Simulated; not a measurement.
Values are calculated unless marked as measured or tabulated.
All-electron atom: the bismuth ion Bi46+ in [Ar] 3d10 4s2 4p5 4d1 5p1 (not the ground configuration).

Level of theory: Dirac Kohn-Sham, AM05, spin-unpolarised, spherical densities, finite nucleus; open shells fill j = l - 1/2 first; Fermi nuclear charge, rms radius 5.5211 fm (a radial shooting solver on a logarithmic mesh with Libxc functionals).

Energy parts (hartree):
total: -20076.2769
kinetic: 23701.0231
electron-nucleus: -47583.5658
Hartree: 4099.8433
exchange-correlation: -293.5775

Orbitals (lengths in bohr, moments of r in powers of bohr):
| orbital | occ. | eigenvalue (hartree) | <r^4> | small-component weight |
|---|---|---|---|---|
| 1s1/2 | 2 | -3407.044 | 3.340e-07 | 1.00e-01 |
| 2s1/2 | 2 | -681.6922 | 0.00004737 | 2.32e-02 |
| 2p1/2 | 2 | -658.8352 | 0.00002780 | 2.34e-02 |
| 2p3/2 | 4 | -573.6009 | 0.00004538 | 2.05e-02 |
| 3s1/2 | 2 | -226.0792 | 0.001612 | 8.05e-03 |
| 3p1/2 | 2 | -215.9386 | 0.001381 | 7.99e-03 |
| 3p3/2 | 4 | -196.2491 | 0.001945 | 7.19e-03 |
| 3d3/2 | 4 | -179.9061 | 0.001240 | 7.04e-03 |
| 3d5/2 | 6 | -175.6854 | 0.001371 | 6.83e-03 |
| 4s1/2 | 2 | -105.0772 | 0.02374 | 3.50e-03 |
| 4p1/2 | 2 | -100.6355 | 0.02325 | 3.43e-03 |
| 4p3/2 | 3 | -94.21595 | 0.02993 | 3.18e-03 |
| 4d3/2 | 1 | -87.24011 | 0.02734 | 3.03e-03 |
| 4d5/2 | 0 | -85.87171 | 0.02923 | 2.97e-03 |
| 4f5/2 | 0 | -77.81833 | 0.02063 | 2.67e-03 |
| 4f7/2 | 0 | -77.40544 | 0.02122 | 2.65e-03 |
| 5s1/2 | 0 | -60.31416 | 0.1913 | 1.90e-03 |
| 5p1/2 | 1 | -58.17272 | 0.1963 | 1.86e-03 |
| 5p3/2 | 0 | -55.35841 | 0.2388 | 1.75e-03 |
| 5d3/2 | 0 | -52.01937 | 0.2427 | 1.68e-03 |
| 5d5/2 | 0 | -51.40356 | 0.2551 | 1.65e-03 |
| 6p1/2 | 0 | -38.01705 | 1.059 | 1.17e-03 |
| 6p3/2 | 0 | -36.52534 | 1.241 | 1.12e-03 |

The highest occupied level is 5p1/2 at -1583.0 eV. The configuration is held as typed, so some empty levels lie below it. Summed over all electrons, <r^2> = 2.056 bohr^2, which gives a Langevin (diamagnetic) susceptibility term of -1.63 x 10^-6 cm^3/mol. The electron density at the nucleus is 2.966e+06 e/bohr^3.

Run time: the run behind this took 0.14 s of wall time on one thread (processor not recorded).
